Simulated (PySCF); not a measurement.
Someone meant to run M062X/def2-SVP run with PySCF on BiI₂ (SMILES [I][Bi+][I]), charge +1, singlet, geometry from GFN2-xTB (such geometries of metal compounds can be far from the true shape) (core potentials on Bi, I).

The PySCF input:
```python
from pyscf import gto, scf, dft

mol = gto.Mole()
mol.atom = '''
    Bi    0.867673    0.431136    0.277186
    I    -1.008840    1.166166   -1.524757
    I    -0.349968   -1.841342    1.090673
'''
mol.basis = 'def2-svp'
mol.ecp = {'Bi': 'def2-svp', 'I': 'def2-svp'}
mol.charge = 1
mol.spin = 0
mol.verbose = 4
mol.build()

mf = dft.RKS(mol)
mf.xc = 'm062x'
mf.max_cycles = 200
mf.conv_tol = 1e-2
mf.kernel()
mf.analyze()
```

It wrote (shortened):

```
PySCF version 2.14.0

[INPUT] verbose = 4
[INPUT] num. atoms = 3
[INPUT] num. electrons = 72
[INPUT] charge = 1
[INPUT] spin (= nelec alpha-beta = 2S) = 0
[INPUT] symmetry False subgroup None
[INPUT] Mole.unit = angstrom
[INPUT] Symbol           X                Y                Z      unit          X                Y                Z       unit  Magmom
[...]
nuclear repulsion = 306.973877807557
number of shells = 30
number of NR pGTOs = 183
number of NR cGTOs = 78
basis = def2-svp
ecp = {'Bi': 'def2-svp', 'I': 'def2-svp'}

******** <class 'pyscf.dft.rks.RKS'> ********
method = RKS
initial guess = minao
damping factor = 0
level_shift factor = 0
DIIS = <class 'pyscf.scf.diis.CDIIS'>
diis_start_cycle = 1
diis_space = 8
diis_damp = 0
SCF conv_tol = 0.01
SCF conv_tol_grad = None
SCF max_cycles = 50
direct_scf = True
direct_scf_tol = 1e-13
XC library pyscf.dft.libxc version 7.1.2
    S. Lehtola, C. Steigemann, M. J. T. Oliveira, and M. A. L. Marques,  SoftwareX 7, 1–5 (2018)
XC functionals = m062x
    Y. Zhao and D. G. Truhlar,  Theor. Chem. Acc. 120, 215 (2008)
    Y. Zhao and D. G. Truhlar,  Theor. Chem. Acc. 120, 215 (2008)
radial grids:
    Treutler-Ahlrichs [JCP 102, 346 (1995); DOI:10.1063/1.469408] (M4) radial grids

becke partition: Becke, JCP 88, 2547 (1988); DOI:10.1063/1.454033
pruning grids: <function nwchem_prune>
grids dens level: 3
symmetrized grids: False
atomic radii adjust function: <function treutler_atomic_radii_adjust>
small_rho_cutoff = 0
<class 'pyscf.dft.rks.RKS'> does not have attributes  max_cycles
Set gradient conv threshold to 0.1
Initial guess from minao.
tot grids = 67360
init E= -719.440932634726
[...]
cycle= 1 E= -807.013081101387  delta_E= -87.6  |g|= 3.73  |ddm|= 17.1
[...]
cycle= 2 E= -807.139758361092  delta_E= -0.127  |g|= 2.79  |ddm|= 9.83
[...]
cycle= 3 E= -809.083501751336  delta_E= -1.94  |g|= 1.01  |ddm|=  5.1
[...]
cycle= 4 E= -809.505867040977  delta_E= -0.422  |g|= 0.27  |ddm|= 2.32
[...]
cycle= 5 E= -809.531036739078  delta_E= -0.0252  |g|= 0.069  |ddm|= 0.467
[...]
cycle= 6 E= -809.53267593491  delta_E= -0.00164  |g|= 0.0158  |ddm|= 0.118
[...]
Extra cycle  E= -809.532704957507  delta_E= -2.9e-05  |g|= 0.0164  |ddm|= 0.0503
converged SCF energy = -809.532704957507
**** SCF Summaries ****
Total Energy =                        -809.532704957506553
Nuclear Repulsion Energy =             306.973877807556732
One-electron Energy =                -2006.905143598529776
Two-electron Energy =                  890.398560833466604
Two-electron Coulomb Energy =          951.521752744601372
DFT Exchange-Correlation Energy =      -61.123191911134796
HOMO-LUMO gap [eV] =                     4.824701854728320
**** MO energy ****
[...]
WARN: System has nonzero charge 1; the dipole moment is origin-dependent.
Location of origin: [0. 0. 0.]

Dipole moment(X, Y, Z, Debye):  2.98819,  1.48738,  0.95293
```

Why isn't this the intended calculation, and what should change?

mf.max_cycles is no attribute (max_cycle is), and conv_tol is loose. The run ends without an error, but with the wrong result: -809.53270 Eh against -809.53281 Eh for the correct input (0.067 kcal/mol). Mend: drop both lines.
```diff
 mf.xc = 'm062x'
-mf.max_cycles = 200
-mf.conv_tol = 1e-2
 mf.kernel()
```
